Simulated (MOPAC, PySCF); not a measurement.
CH5NSi2, SMILES `C1=N[SiH2][SiH2]1`, neutral singlet in the gas phase. 

Cartesian coordinates (Å):
SMILES: C1=N[SiH2][SiH2]1
```xyz
9

C     -0.3495     1.2821     0.1442
N      0.9204     1.1611     0.3078
Si     1.2184    -0.5973     0.0840
Si    -1.0995    -0.4504    -0.2257
H     -0.8146     2.2719     0.2276
H      1.7850    -1.2301     1.2985
H      2.1224    -0.8730    -1.0576
H     -2.0598    -0.9604     0.7868
H     -1.7229    -0.6039    -1.5656
```
Charge 0, spin multiplicity 1.

All levels are single points at this geometry (B3LYP-D3(BJ)/def2-TZVP); Pople sets use spherical d functions. Orbital energies aren't observables, and empty levels follow the basis.

PM7 in MOPAC gives HOMO (eV) = -9.39.

Question: Estimate the HOMO (eV) from each of these levels: B3LYP-D3(BJ)/def2-TZVP in PySCF; PBE-D3(BJ)/def2-TZVP in PySCF; B3LYP/3-21G in PySCF; B3LYP/6-311+G** in PySCF; B3LYP/6-31G* in PySCF; M06-2X/6-31G* in PySCF; SVWN5/6-31G* in PySCF; HF/3-21G in PySCF; HF/STO-3G in PySCF; AM1 in MOPAC; PM3 in MOPAC; PM6 in MOPAC.

Answer: 
| level | HOMO (eV) |
|---|---|
| B3LYP-D3(BJ)/def2-TZVP in PySCF | -6.57 |
| PBE-D3(BJ)/def2-TZVP in PySCF | -5.49 |
| B3LYP/3-21G in PySCF | -6.04 |
| B3LYP/6-311+G** in PySCF | -6.59 |
| B3LYP/6-31G* in PySCF | -6.32 |
| M06-2X/6-31G* in PySCF | -7.83 |
| SVWN5/6-31G* in PySCF | -5.30 |
| HF/3-21G in PySCF | -9.80 |
| HF/STO-3G in PySCF | -6.88 |
| AM1 in MOPAC | -9.61 |
| PM3 in MOPAC | -8.92 |
| PM6 in MOPAC | -8.69 |
